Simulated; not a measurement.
Reaction (formal exchange of groups at a B–C bond): `C=C(F)B(O)F` + `CBO` → `OBB(O)F` + `C=C(C)F`

Isolated molecules relaxed with PBE0-D4/def2-TZVP; ΔE leaves out vibrations. CCSD(T)/CBS is the MP2 limit (def2-TZVPP, def2-QZVPP) plus CCSD(T) − MP2 in def2-TZVPP, frozen cores. DFT in def2-TZVPP. Each species was taken in one conformer, which may not be the lowest.

Q: Is it downhill or uphill in electronic energy at CCSD(T)/CBS, and by how much? (Best estimate.)

A: The calculation gave: Uphill: ΔE = +67.7 kJ/mol.

Q: What do these levels give: PBE-D4, ωB97X-V, ωB97M-V, PBE, PBE0, HF/def2-TZVPP, MP2/def2-TZVPP, SCS-MP2/def2-TZVPP, CCSD/def2-TZVPP, SCS-MP2/def2-QZVPP, HF/CBS(def2), MP2/CBS(def2)? (Estimate.)

A: Computed: PBE-D4 67.2, ωB97X-V 65.7, ωB97M-V 72.1, PBE 67.0, PBE0 68.2, HF/def2-TZVPP 72.2, MP2/def2-TZVPP 70.4, SCS-MP2/def2-TZVPP 68.1, CCSD/def2-TZVPP 68.1, SCS-MP2/def2-QZVPP 68.0, HF/CBS(def2) 72.0, MP2/CBS(def2) 70.1 kJ/mol.

Largest T1 diagnostic among the species: 0.014.

Wall times of runs on species here: PBE0-D4/def2-TZVP vibrational analysis (3 runs), 39 to 72 s each. They ran on 2 to 4 threads of Arm Neoverse V1 or Intel Xeon Platinum 8581C (where recorded). Some shared hosts; development build.
